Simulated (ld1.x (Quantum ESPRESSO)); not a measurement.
# Building the ultrasoft potential for Cr (LDA (PZ), scalar-relativistic).

Input for ld1.x (Quantum ESPRESSO) 7.5:

```
&input
   title='Cr', zed=24., rel=1, dft='PZ', iswitch=3,
   config='[Ar] 3d4 4s2 4p0',
   nld=3, rlderiv=2.40, eminld=-8.0, emaxld=5.0, deld=0.04
 /
 &inputp
   pseudotype=3, tm=.true., lloc=-1, rcloc=1.35,
   nlcc=.true., new_core_ps=.true.,
   file_pseudopw='Cr.UPF', file_wfcaegen='ae.wfc', file_wfcncgen='nc.wfc', file_beta='beta', file_chi='chi', file_wfcusgen='us.wfc'
 /
6
3S  1  0   2.00   0.00  1.20  1.40  0.0
4S  2  0   2.00   0.00  1.20  1.40  0.0
3P  2  1   6.00   0.00  1.30  1.60  0.0
4P  3  1   0.00   0.00  1.30  1.60  0.0
3D  3  2   4.00   0.00  2.05  2.20  0.0
3D  3  2   0.00   0.60  2.05  2.20  0.0
 &test
   configts(1)='3s2 3p6 3d4 4s2 4p0'
 /
```

Command:

```bash
ld1.x < Cr.in > Cr.out
```

Output (shortened: banner, matrices, multipoles, cross overlaps and the repeated all-electron block are left out):

```
Program LD1 v.7.5
     --------------------------- All-electron run ----------------------------

     Cr
     scalar relativistic calculation

     atomic number is 24.00
     dft =PZ   lsd =0 sic =0 latt =0  beta=0.20 tr2=1.0E-14
     Exchange-correlation= PZ
                           (   1   1   0   0   0   0   0)
     mesh =1183 r(mesh) =  99.18097 a.u. xmin = -7.00 dx = 0.01250
     1 Ry =  13.60569312 eV, c = 137.03599908

     n l     nl                  e(Ry)          e(Ha)          e(eV)
     1 0     1S 1( 2.00)      -431.4835      -215.7418     -5870.6326
     2 0     2S 1( 2.00)       -49.2415       -24.6207      -669.9646
     2 1     2P 1( 6.00)       -41.5075       -20.7538      -564.7384
     3 0     3S 1( 2.00)        -5.6977        -2.8489       -77.5213
     3 1     3P 1( 6.00)        -3.6141        -1.8070       -49.1717
     3 2     3D 1( 4.00)        -0.4572        -0.2286        -6.2211
     4 0     4S 1( 2.00)        -0.3733        -0.1867        -5.0793
     4 1     4P 1( 0.00)        -0.1108        -0.0554        -1.5070

     final scf error:  2.4E-15 reached in  30 iterations

     Etot =   -2096.959256 Ry,   -1048.479628 Ha,  -28530.584135 eV

     Ekin =    2117.144267 Ry,    1058.572133 Ha,   28805.215190 eV
     Encl =   -5002.200333 Ry,   -2501.100167 Ha,  -68058.402672 eV
     Eh   =     880.796482 Ry,     440.398241 Ha,   11983.846643 eV
     Exc  =     -92.699672 Ry,     -46.349836 Ha,   -1261.243295 eV

     normalization and overlap integrals

     s(1S/1S) =  1.000000  <r> =   0.0637  <r2> =    0.0055  r(max) =   0.0417
     s(2S/2S) =  1.000000  <r> =   0.2939  <r2> =    0.1021  r(max) =   0.2428
     s(2P/2P) =  1.000000  <r> =   0.2603  <r2> =    0.0834  r(max) =   0.1988
     s(3S/3S) =  1.000000  <r> =   0.8989  <r2> =    0.9337  r(max) =   0.7764
     s(3P/3P) =  1.000000  <r> =   0.9580  <r2> =    1.0840  r(max) =   0.7961
     s(3D/3D) =  1.000000  <r> =   1.3219  <r2> =    2.3672  r(max) =   0.8162
     s(4S/4S) =  1.000000  <r> =   3.1863  <r2> =   11.7709  r(max) =   2.6103
     s(4P/4P) =  1.000000  <r> =   4.4979  <r2> =   24.0441  r(max) =   3.4797

     ------------------------ End of All-electron run ------------------------

     --------------------- Generating US pseudopotential ---------------------

      Generating local potential from pseudized AE potential:
      Matching radius rcloc =   1.3500

      Local pseudo, rcloc= 1.346 Estimated cut-off energy=    13.63 Ry

      Computing core charge for nlcc:

       r > 0.45 : true rho core
      Core charge pseudized with two Bessel functions
      Integrated core pseudo-charge :   6.72

      Wfc   3S  rcut= 1.188  Using Troullier-Martins method
      Wfc-us  3S rcutus= 1.415  Estimated cut-off energy=    26.69 Ry

      Wfc   4S  rcut= 1.188  Using Troullier-Martins method
      Wfc-us  4S rcutus= 1.415  Estimated cut-off energy=    53.85 Ry

      Wfc   3P  rcut= 1.313  Using Troullier-Martins method
      Wfc-us  3P rcutus= 1.603  Estimated cut-off energy=    32.84 Ry

      Wfc   4P  rcut= 1.313  Using Troullier-Martins method
      Wfc-us  4P rcutus= 1.603  Estimated cut-off energy=    61.65 Ry

      Wfc   3D  rcut= 2.058  Using Troullier-Martins method
      Wfc-us  3D rcutus= 2.219  Estimated cut-off energy=    23.83 Ry

      Wfc   3D  rcut= 2.058  Using Troullier-Martins method
      Wfc-us  3D rcutus= 2.219  Estimated cut-off energy=    43.30 Ry

     ------------------- End of pseudopotential generation -------------------

     Computing logarithmic derivative in   2.40660
     Computing logarithmic derivative in   2.40660
     Computing the partial wave expansion
     R is outside the sphere for l=    0 j= 0.00
     R is outside the sphere for l=    0 j= 0.00
     R is outside the sphere for l=    1 j= 0.00
     R is outside the sphere for l=    1 j= 0.00
     R is outside the sphere for l=    2 j= 0.00
     R is outside the sphere for l=    2 j= 0.00

     ---------------------- Testing the pseudopotential ----------------------

     Cr
     scalar relativistic calculation

     atomic number is 24.00   valence charge is 14.00
     dft =PZ   lsd =0 sic =0 latt =0  beta=0.20 tr2=1.0E-14
     mesh =1183 r(mesh) =  99.18097 xmin = -7.00 dx = 0.01250

     n l     nl             e AE (Ry)        e PS (Ry)    De AE-PS (Ry)
     1 0     3S   1( 2.00)       -5.69771       -5.82382        0.12612  !
     2 1     3P   1( 6.00)       -3.61405       -3.73492        0.12086  !
     3 2     3D   1( 4.00)       -0.45724       -0.56458        0.10734  !
     2 0     4S   1( 2.00)       -0.37333       -0.32775       -0.04557  !
     3 1     4P   1( 0.00)       -0.11076       -0.10853       -0.00223

     eps = 8.8E-15  iter = 19

     Etot =   -2096.959256 Ry,   -1048.479628 Ha,  -28530.584135 eV
     Etotps =  -199.471902 Ry,     -99.735951 Ha,   -2713.953479 eV

     Ekin =      37.014446 Ry,      18.507223 Ha,     503.607193 eV
     Encl =    -352.576056 Ry,    -176.288028 Ha,   -4797.041624 eV
     Ehrt =     139.063363 Ry,      69.531682 Ha,    1892.053447 eV
     Ecxc =     -49.524251 Ry,     -24.762125 Ha,    -673.811761 eV
     (Ecc =     -28.622871 Ry,     -14.311435 Ha,    -389.433997 eV)
     Epseu=      26.550596 Ry,      13.275298 Ha,     361.239265 eV

     ---------------------- End of pseudopotential test ----------------------
```

A Bessel basis up to 400 Ry misses an occupied level by 1.44 Ry, so cutoffs and ghosts were not judged. Its overlap operator is not positive definite in a basis up to 400 Ry (lowest eigenvalue p -1.56, d -0.03), so the file is unfit for use: the generalised eigenproblem breaks down once the basis is large enough, and its test numbers describe a broken file. The potential misses its own reference levels by up to 1.7 eV, so it is not fit for use.

Generation and configuration tests took about 5.5 s on one core of a shared server CPU.
